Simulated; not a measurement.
## Nudged elastic band run: H$_{4}$O$_{3}$Si

The input (input.yaml):

```yaml
crystal:
  periodic: [false, false, false]
  atoms:
    - { symbol: Si, position_ang: [-0.040612, -0.126285, 0.416842] }
    - { symbol: H, position_ang: [0.076205, 0.094701, 1.860748] }
    - { symbol: O, position_ang: [1.391087, -0.640444, -0.207689] }
    - { symbol: H, position_ang: [2.18126, -0.142173, -0.074039] }
    - { symbol: O, position_ang: [-0.53866, 1.298151, -0.212239] }
    - { symbol: H, position_ang: [-0.922693, 1.317991, -1.074989] }
    - { symbol: O, position_ang: [-1.117888, -1.294672, 0.025179] }
    - { symbol: H, position_ang: [-0.799002, -2.155769, -0.194514] }
basis:
  gaussian: { orbitals: def2-SVP }
hamiltonian:
  xc: hf
neb:
  order_check: false
  images: 5
  f_tol: 0.05
  max_iterations: 60
  final_atoms:
    - { symbol: Si, position_ang: [-1.16876709, -0.050486, 0.57658555] }
    - { symbol: H, position_ang: [1.90061669, -0.04119179, 1.56521528] }
    - { symbol: O, position_ang: [1.39573355, 0.00370633, 0.76588139] }
    - { symbol: H, position_ang: [1.72092498, -0.67454268, 0.18982016] }
    - { symbol: O, position_ang: [-1.09736174, 1.28192134, -0.39155855] }
    - { symbol: H, position_ang: [-0.77296987, 1.17646028, -1.27493658] }
    - { symbol: O, position_ang: [-0.80862401, -1.2226827, -0.57478482] }
    - { symbol: H, position_ang: [-0.9398555, -2.12168478, -0.31692344] }
  initial_path:
    images:
      - { positions_ang: [[-0.040612, -0.126285, 0.416842], [0.076205, 0.094701, 1.860748], [1.391087, -0.640444, -0.207689], [2.18126, -0.142173, -0.074039], [-0.53866, 1.298151, -0.212239], [-0.922693, 1.317991, -1.074989], [-1.117888, -1.294672, 0.025179], [-0.799002, -2.155769, -0.194514]] }
      - { positions_ang: [[-0.02666596, -0.08317822, 0.28106313], [0.31978683, 0.04102232, 1.72687552], [1.53148324, -0.43261934, 0.03284591], [2.16553928, -0.41535311, 0.07027789], [-0.61870297, 1.33168872, -0.30893373], [-1.19172389, 1.27128836, -0.97033521], [-1.00239047, -1.30967887, -0.19570692], [-0.94762906, -2.05166985, -0.09678759]] }
      - { positions_ang: [[-0.01271993, -0.04007144, 0.14528426], [0.56336865, -0.01265636, 1.59300303], [1.67187948, -0.22479469, 0.27338082], [2.14981856, -0.68853323, 0.21459477], [-0.69874595, 1.36522644, -0.40562845], [-1.46075477, 1.22458572, -0.86568142], [-0.88689293, -1.32468575, -0.41659283], [-1.09625612, -1.94757069, 0.00093881]] }
      - { positions_ang: [[0.00122611, 0.00303534, 0.00950539], [0.80695048, -0.06633504, 1.45913055], [1.81227572, -0.01697003, 0.51391574], [2.13409784, -0.96171334, 0.35891166], [-0.77878892, 1.39876416, -0.50232318], [-1.72978566, 1.17788307, -0.76102763], [-0.7713954, -1.33969262, -0.63747875], [-1.24488317, -1.84347154, 0.09866522]] }
      - { positions_ang: [[-0.38877162, -0.01480511, 0.19853211], [1.17150589, -0.05795396, 1.49449212], [1.67342833, -0.01007791, 0.59790429], [1.99637355, -0.86598979, 0.30254783], [-0.88497986, 1.35981655, -0.46540164], [-1.41084706, 1.17740881, -0.93233061], [-0.78380494, -1.30068932, -0.61658077], [-1.14320728, -1.93620928, -0.03986433]] }
      - { positions_ang: [[-0.77876936, -0.03264556, 0.38755883], [1.53606129, -0.04957287, 1.5298537], [1.53458094, -0.00318579, 0.68189284], [1.85864927, -0.77026623, 0.24618399], [-0.9911708, 1.32086895, -0.42848009], [-1.09190847, 1.17693455, -1.10363359], [-0.79621448, -1.26168601, -0.59568279], [-1.04153139, -2.02894703, -0.17839388]] }
      - { positions_ang: [[-1.16876709, -0.050486, 0.57658555], [1.90061669, -0.04119179, 1.56521528], [1.39573355, 0.00370633, 0.76588139], [1.72092498, -0.67454268, 0.18982016], [-1.09736174, 1.28192134, -0.39155855], [-0.77296987, 1.17646028, -1.27493658], [-0.80862401, -1.2226827, -0.57478482], [-0.9398555, -2.12168478, -0.31692344]] }
```

Launched with:

```bash
$ dft run input.yaml --threads 1 --pin off --max-ram 2048MiB --backend cpu --events-out ev --progress --plain --runs-dir out
```

Output, in part (warnings, iteration lines, the closing report on the highest movable image, with atoms numbered from 0):

```
NEB end point (image 0): max|allowed force component| = 1.198e-2 eV/Å (the criterion of neb.relax_end_points is 1.000e-2)
NEB end point (image 6): max|allowed force component| = 2.838e-2 eV/Å (the criterion of neb.relax_end_points is 1.000e-2)
NEB iter   1: max|band force component| = 6.206e1 eV/Å  barrier→ = 9.2909 eV  barrier← = 6.8497 eV  Δτ_max = 0.1984 Å  (197 SCF iters)
NEB iter   2: max|band force component| = 8.957e0 eV/Å  barrier→ = 3.9436 eV  barrier← = 1.5024 eV  Δτ_max = 0.2000 Å  (134 SCF iters)
NEB iter   3: max|band force component| = 5.121e0 eV/Å  barrier→ = 3.4635 eV  barrier← = 1.0223 eV  Δτ_max = 0.1646 Å  (134 SCF iters)
NEB iter   4: max|band force component| = 2.748e0 eV/Å  barrier→ = 3.3280 eV  barrier← = 0.8868 eV  Δτ_max = 0.0939 Å  (134 SCF iters)
NEB iter   5: max|band force component| = 9.781e-1 eV/Å  barrier→ = 3.2430 eV  barrier← = 0.8018 eV  Δτ_max = 0.1035 Å  (131 SCF iters)
NEB iter   6: max|band force component| = 6.065e-1 eV/Å  barrier→ = 3.2149 eV  barrier← = 0.7737 eV  Δτ_max = 0.0732 Å  (125 SCF iters)
NEB iter   7: max|band force component| = 1.077e0 eV/Å  barrier→ = 3.2299 eV  barrier← = 0.7887 eV  Δτ_max = 0.0385 Å  (121 SCF iters)
NEB iter   8: max|band force component| = 6.502e-1 eV/Å  barrier→ = 3.2455 eV  barrier← = 0.8043 eV  Δτ_max = 0.0777 Å  (112 SCF iters)
NEB iter   9: max|band force component| = 1.621e0 eV/Å  barrier→ = 3.2623 eV  barrier← = 0.8211 eV  CI = image 4  Δτ_max = 0.1549 Å  (119 SCF iters)
NEB iter  10: max|band force component| = 3.568e0 eV/Å  barrier→ = 4.1044 eV  barrier← = 1.6632 eV  CI = image 4  Δτ_max = 0.1253 Å  (130 SCF iters)
NEB iter  11: max|band force component| = 1.410e0 eV/Å  barrier→ = 4.5194 eV  barrier← = 2.0782 eV  CI = image 4  Δτ_max = 0.0628 Å  (128 SCF iters)
NEB iter  12: max|band force component| = 3.868e-1 eV/Å  barrier→ = 4.5249 eV  barrier← = 2.0837 eV  CI = image 4  Δτ_max = 0.1220 Å  (119 SCF iters)
NEB iter  13: max|band force component| = 2.451e-1 eV/Å  barrier→ = 4.4764 eV  barrier← = 2.0352 eV  CI = image 4  Δτ_max = 0.1243 Å  (126 SCF iters)
NEB iter  14: max|band force component| = 1.643e-1 eV/Å  barrier→ = 4.4498 eV  barrier← = 2.0087 eV  CI = image 4  Δτ_max = 0.1036 Å  (129 SCF iters)
NEB iter  15: max|band force component| = 1.359e-1 eV/Å  barrier→ = 4.4396 eV  barrier← = 1.9984 eV  CI = image 4  Δτ_max = 0.0391 Å  (125 SCF iters)
NEB iter  16: max|band force component| = 6.250e-2 eV/Å  barrier→ = 4.4379 eV  barrier← = 1.9967 eV  CI = image 4  Δτ_max = 0.0341 Å  (111 SCF iters)
NEB iter  17: max|band force component| = 9.716e-2 eV/Å  barrier→ = 4.4368 eV  barrier← = 1.9956 eV  CI = image 4  Δτ_max = 0.0170 Å  (110 SCF iters)
NEB iter  18: max|band force component| = 6.351e-2 eV/Å  barrier→ = 4.4365 eV  barrier← = 1.9953 eV  CI = image 4  Δτ_max = 0.0082 Å  (111 SCF iters)
NEB iter  19: max|band force component| = 1.328e-2 eV/Å  barrier→ = 4.4363 eV  barrier← = 1.9951 eV  CI = image 4  Δτ_max = 0.0000 Å  (270 SCF iters)
Total energy: -14029.19225817 eV, -515.5633061595 hartree
Atom 0 at    -0.351935     0.020212     0.530181 Å, force     0.001639     0.000804     0.002087 eV/Å
Atom 1 at     0.909841    -0.134346     1.525309 Å, force    -0.001974    -0.001542     0.000691 eV/Å
Atom 2 at     1.493733    -0.009658     0.403692 Å, force     0.001088     0.002171    -0.005157 eV/Å
Atom 3 at     1.941629    -0.762599     0.026912 Å, force    -0.001605    -0.000800     0.002682 eV/Å
Atom 4 at    -0.869328     1.341723    -0.284798 Å, force     0.000069    -0.004493    -0.000108 eV/Å
Atom 5 at    -1.116370     1.234867    -1.192492 Å, force     0.000060     0.002943    -0.001278 eV/Å
Atom 6 at    -0.818072    -1.247040    -0.432994 Å, force    -0.000302     0.001171     0.002651 eV/Å
Atom 7 at    -0.959800    -2.091659    -0.036511 Å, force     0.001025    -0.000253    -0.001569 eV/Å
Dipole moment:     0.107862    -0.637413    -0.111861 e Å
```

The run converged. Neighbouring images differ by up to 3.0 eV, so the band resolves the path poorly. A vibrational analysis at the climbing image gives one clearly imaginary mode, 2020i cm⁻¹: a first-order saddle point. The orbitals stay closed-shell, which can raise the energy where a bond breaks towards radicals; this wasn't checked here.

Final band (atoms are numbered from 1 in the order of the input):

```csv
image,path coordinate (Å),energy (eV),Si1–H2 (Å),Si1–O3 (Å),H2–O3 (Å)
0,0.00,0.00,1.47,1.64,2.56
1,0.63,0.06,1.47,1.64,2.54
2,1.26,0.13,1.47,1.64,2.50
3,1.90,1.47,1.47,1.66,1.95
4,2.53,4.44,1.61,1.85,1.27
5,3.28,2.63,2.39,2.27,0.95
6,4.03,2.44,3.22,2.57,0.95
```

The run took 96 s on 1 thread of Arm Neoverse V1, with other jobs on the host, peak memory 0.14 GiB.
